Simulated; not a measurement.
Reaction (ligand exchange at a Ge–N bond): `[CH3][GeH]([F])[NH]C(C)(C)C` + `BN` → `B[NH][GeH]([CH3])[F]` + tert-butylamine

Program: an electronic-structure code. Geometries: PBE0-D4/def2-TZVP. ΔE: electronic, gas phase. CCSD(T)/CBS is the MP2 limit (def2-TZVPP, def2-QZVPP) plus CCSD(T) − MP2 in def2-TZVPP, frozen cores. This one scheme is used for every species. Functionals use def2-TZVPP. For Ge outer-core shells are correlated without core-valence functions, which leaves a few kJ/mol of doubt a bond. Scalar relativity is left out up to krypton. One conformer a species, not always the lowest.

`[CH3][GeH]([F])[NH]C(C)(C)C`:

Cartesian coordinates in Å:
```
C 2.641 0.894 1.987
Ge 1.619 0.906 0.346
F 0.949 2.528 0.190
N 0.286 -0.317 0.477
C -0.840 -0.464 -0.449
C -1.942 0.546 -0.129
C -0.350 -0.248 -1.874
C -1.381 -1.883 -0.305
H 1.983 1.087 2.836
H 3.130 -0.071 2.126
H 3.401 1.674 1.954
H 2.422 0.729 -0.948
H -0.006 -0.476 1.432
H -1.561 1.565 -0.211
H -2.309 0.401 0.891
H -2.791 0.434 -0.809
H -1.163 -0.426 -2.580
H 0.469 -0.931 -2.113
H -0.004 0.778 -2.027
H -2.237 -2.045 -0.965
H -0.606 -2.613 -0.548
H -1.712 -2.067 0.721
```

`BN`:

Cartesian coordinates in Å:
```
B -0.071 -0.139 -0.665
N 0.073 0.142 0.684
H 0.753 -0.817 -1.207
H -1.015 0.304 -1.253
H -0.580 0.705 1.202
H 0.840 -0.196 1.239
```

`B[NH][GeH]([CH3])[F]`:

Cartesian coordinates in Å:
```
B 0.933 1.124 -1.839
N 0.763 0.757 -0.503
Ge -0.766 0.034 0.217
C -0.366 -1.395 1.454
F -1.502 1.289 1.182
H 1.975 1.595 -2.198
H 0.030 0.951 -2.608
H 1.530 0.913 0.136
H -1.731 -0.266 -0.932
H -1.283 -1.743 1.930
H 0.104 -2.229 0.932
H 0.312 -1.032 2.228
```

`CC(C)(C)N`:

Cartesian coordinates in Å:
```
C 0.988 -0.748 -0.864
C -0.078 0.028 -0.103
C 0.409 1.444 0.174
C -0.390 -0.679 1.217
N -1.252 0.130 -0.972
H 1.218 -0.250 -1.808
H 0.643 -1.762 -1.090
H 1.905 -0.832 -0.277
H -0.357 2.022 0.702
H 0.634 1.957 -0.763
H 1.307 1.435 0.796
H -1.163 -0.139 1.771
H 0.495 -0.748 1.857
H -0.752 -1.695 1.034
H -1.993 0.634 -0.498
H -1.615 -0.796 -1.175
```

```tsv
level	ΔE (kJ/mol)
CAM-B3LYP	3.4
HF/def2-TZVPP	-6.2
```

(1) What does CCSD(T)/CBS give? (Best estimate.)

Largest T1 diagnostic among the species: 0.012.

Answers

(1) The calculation gave: +8.3 kJ/mol. The listed levels differ from it by -4.9, -14.5 kJ/mol.

Leaving LDA and LC-ωPBE aside and taking each functional with its dispersion term where it has one, the values, not all of them listed here, spread over 7.8 kJ/mol, from B2PLYP to BLYP-D4. LDA lies +9.8 kJ/mol from PBE without D4. The D4 term adds +9.4 kJ/mol with B3LYP and +5.8 kJ/mol with PBE0; it sums over pairs of atoms, weighted by their polarisabilities, and B3LYP, whose exchange is more repulsive, gets the larger term. At CCSD(T), def2-SVP lies +4.5 kJ/mol from the extrapolated value and def2-TZVPP −0.9 kJ/mol.

B3LYP here is the variant with VWN-RPA as its local correlation; programs differ in this.

CCSD(T)/CBS has its own doubt, a few kJ/mol and more with outer-core shells, so smaller differences from it don't rank the levels.

Wall times of runs on species here (6 to 22 atoms): BLYP-D4/def2-TZVPP single point (4 runs), 0.6 to 3.2 s each on 2 to 6 threads, plus one NVIDIA H100 GPU for one of the runs; LC-wPBE/def2-TZVPP single point (2 runs), 4 to 4.8 s each on 4 to 6 threads, plus one NVIDIA H100 GPU for one of the runs; CCSD(T)/def2-SVP single point (4 runs), 0.35 to 16 s each on 2 to 6 threads, plus one NVIDIA H100 GPU for one of the runs; PBE0-D4/def2-TZVP relaxation (4 runs), 3.3 to 34 s each on 2 to 6 threads, plus one NVIDIA H100 GPU for one of the runs; MP2/def2-QZVPP single point (3 runs), 7 to 42 s each on 4 to 6 threads, plus one NVIDIA H100 GPU for one of the runs; PBE0-D4/def2-TZVP vibrational analysis (3 runs), 9 s to 5.1 min each on 2 to 4 threads. The processor was virtual AMD Turin (where recorded). Some hosts and some GPUs were shared, and the program was a development build.
